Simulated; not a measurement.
Total energies of In(PMe3)Cl3 (C3H9Cl3InP) from the program at PBE-D4/def2-TZVP, gas phase (1 Eh = 27.2114 eV = 2625.5 kJ/mol). The reference geometry is relaxed at PBE0-D4/def2-SVP.

```xyz
17

In    1.6569    1.4420    1.0504
P    -0.1050   -0.0853   -0.0652
C     0.3736   -0.5186   -1.7632
C    -0.3054   -1.6392    0.8543
C    -1.7353    0.7119   -0.1467
H    -0.3556   -1.1935   -2.2364
H     1.3643   -0.9961   -1.7315
H     0.4594    0.4088   -2.3488
H     0.6654   -2.1562    0.8787
H    -0.5891   -1.3952    1.8890
H    -1.0655   -2.2916    0.3986
H    -2.0609    0.9446    0.8781
H    -1.6304    1.6594   -0.6959
H    -2.4820    0.0712   -0.6398
Cl    1.4524    3.3719   -0.3009
Cl    3.5852    0.1066    0.7386
Cl    0.7720    1.5592    3.2407
```

```
                 state                     geometry  energy (Eh)
      charge 0 singlet                    reference  -2031.25422
      charge 1 doublet                    reference  -2030.92130
      charge 1 doublet  relaxed at PBE0-D4/def2-SVP  -2030.93218
free In atom (doublet)                            –   -190.11735
 free P atom (quartet)                            –   -341.10299
 free C atom (triplet)                            –    -37.79597
 free H atom (doublet)                            –     -0.49962
free Cl atom (doublet)                            –   -459.95840
```

In the def2 sets In takes a core potential; there is no spin–orbit coupling.

**Question.** Work out the vertical ionisation energy to the doublet.

**Answer.** E(charge 1 doublet) − E(charge 0 singlet) = -2030.92130 − (-2031.25422) = 0.33292 Eh = 9.06 eV. For comparison, −ε of the highest occupied level is 6.75 eV at this level, 2.31 eV less.

**Question.** How much does the charge 1 doublet relax, and what is the adiabatic ionisation energy?

**Answer.** Relaxation: -2030.92130 − (-2030.93218) = 0.01088 Eh = 0.30 eV. Adiabatic ionisation energy: 0.32204 Eh = 8.76 eV, without zero-point energy. 

**Question.** What is the binding energy per atom against free atoms?

**Answer.** Atoms: 1 × (-190.11735) + 1 × (-341.10299) + 3 × (-37.79597) + 9 × (-0.49962) + 3 × (-459.95840) = -2028.98003 Eh. Binding: -2028.98003 − (-2031.25422) = 2.27419 Eh = 61.88 eV, or 3.64 eV for each of 17 atoms (no zero-point energy, no counterpoise term).

Time and hardware: 3 timed runs behind this (PBE-D4/def2-TZVP single point; inputs of 17 atoms) took 25 to 45 s of wall time each, on 4 threads of Intel Xeon at 2.5 GHz. Launch command: `dft run in.yaml --threads 4 --pin off --events-out ev --progress --plain --max-ram 4787MiB`. The hosts were shared, so the times are rough. The program was a development build.
